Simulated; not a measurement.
Zr+, 39 electrons, occupied as [Kr] 4d2 5s1.

Method: scalar-relativistic Kohn-Sham, r2SCAN, spin-unpolarised, spherical densities, finite nucleus; meta-GGA in the generalised Kohn-Sham scheme; Fermi nuclear charge, rms radius 4.2694 fm; computed with a radial shooting solver on a logarithmic mesh with Libxc functionals.

Energy parts (eV):
total: -97927.398
kinetic: 100692.913
electron-nucleus: -235520.331
Hartree: 40006.226
exchange-correlation: -3106.206

Orbitals (lengths in bohr, moments of r in powers of bohr; r(max) is where P^2 peaks):
orbital,occ.,eigenvalue (eV),<r^4>,r(max)
1s,2,-17872.92,8.892e-06,0.02414
2s,2,-2493.819,0.001673,0.1369
2p,6,-2222.190,0.001204,0.1095
3s,2,-419.5846,0.08959,0.4075
3p,6,-330.1552,0.1013,0.4020
3d,10,-183.8842,0.1218,0.3486
4s,2,-62.8768,4.293,1.079
4p,6,-40.1563,7.405,1.180
5s,1,-9.8294,275.6,3.060
4d,2,-9.8153,62.82,1.570

The highest occupied level is 4d at -9.815 eV. The density falls to 0.001 e/bohr^3 at r = 4.51 bohr. For comparison, the ionisation energy in NIST's Atomic Spectra Database is 13.130 eV (measured). In exact Kohn-Sham theory the highest level is minus the ionisation energy, but local and semilocal functionals leave it too shallow, through self-interaction and a potential that decays too fast; potentials with the right tail come closer. Summed over all electrons, <r^2> = 45.59 bohr^2, which gives a Langevin (diamagnetic) susceptibility term of -36.1 x 10^-6 cm^3/mol. The electron density at the nucleus is 7.605e+04 e/bohr^3 (large components only).

Beside tabulated values, note that spin-unpolarised runs miss the spin-polarisation part of the exchange energy of open shells.

Time and hardware: the run behind this took 0.1 s on one thread (processor not recorded).
